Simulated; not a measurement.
Isolated molecules relaxed with PBE0-D4/def2-TZVP; ΔE leaves out vibrations. CCSD(T)/CBS is the MP2 limit (def2-TZVPP, def2-QZVPP) plus CCSD(T) − MP2 in def2-TZVPP, frozen cores. DFT in def2-TZVPP. B3LYP here is the variant with VWN-RPA as its local correlation; programs differ in this. Elements past krypton have def2 core potentials. For Sn outer-core shells are correlated without core-valence functions, which leaves a few kJ/mol of doubt a bond. Each species was taken in one conformer, which may not be the lowest.

Consider the redistribution: `CC(C)[O][Sn][OH]` + `BN(C)C` → `C[N](C)[Sn][OH]` + `BOC(C)C`.

| level | ΔE (kcal/mol) |
| --- | --- |
| PBE-D4 | 8.2 |
| B3LYP | 7.9 |

Problem. What does CCSD(T)/CBS give? (Estimate.)

Solution. The program gave: +7.9 kcal/mol. The listed levels differ from it by 0.3, 0.0 kcal/mol.

Largest T1 diagnostic among the species: 0.017.

CCSD(T)/CBS has its own doubt, a few kJ/mol and more with outer-core shells, so smaller differences from it don't rank the levels.

Wall-clock times of runs on species here: PBE0-D4/def2-TZVP vibrational analysis (3 runs), 2.8 to 5 min each. They ran on 2 to 4 threads of Arm Neoverse V1 (where recorded). Some shared hosts; development build.
